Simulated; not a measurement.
All-electron atom: Ra VIII in [Hg] 6p1. Method: scalar-relativistic Kohn-Sham, exchange-only LDA, spin-polarised, spherical densities, point nucleus; open shells are filled with parallel spins first (spin-orbit coupling, left out, can overturn this in heavy ions); computed with a radial shooting solver on a logarithmic mesh with Libxc functionals.

Radial electron density D(r) = 4 pi r^2 rho(r):

```
   r/bohr * D(r) (the largest magnitude, 171, reaches the edge; | marks zero)
 0.002842 |                   *
 0.003283 |                      *
 0.003791 |                          *
 0.004378 |                             *
 0.005097 |                                *
 0.005886 |                                   *
 0.006798 |                                     *
 0.007851 |                                       *
  0.00914 |                                       *
  0.01056 |                                       *
  0.01219 |                                      *
  0.01408 |                                     *
  0.01626 |                                   *
  0.01893 |                                   *
  0.02186 |                                    *
  0.02525 |                                       *
  0.02916 |                                           *
  0.03394 |                                                *
   0.0392 |                                                    *
  0.04527 |                                                      *
  0.05228 |                                                    *
  0.06086 |                                                *
  0.07029 |                                            *
  0.08118 |                                          *
  0.09375 |                                             *
   0.1091 |                                                 *
    0.126 |                                                   *
   0.1456 |                                                *
   0.1681 |                                         *
   0.1957 |                                 *
    0.226 |                              *
    0.261 |                                *
   0.3015 |                                    *
   0.3482 |                                  *
   0.4053 |                           *
   0.4681 |                   *
   0.5406 |             *
   0.6243 |           *
   0.7268 |          *
   0.8394 |        *
   0.9694 |      *
    1.119 |    *
    1.303 |  *
    1.505 | *
    1.738 |*
    2.007 |*
    2.337 *
    2.699 *
    3.117 *
      3.6 *
    4.191 *
     4.84 *
```

D(r) has 4 maxima, at r = 0.00936, 0.0449, 0.125, 0.314 bohr, and minima at 0.0185, 0.0799, 0.224 bohr, inside which lie 1.85, 10.91, 30.11 electrons.

Run time: the calculation behind this took 0.36 s on one thread (processor not recorded).
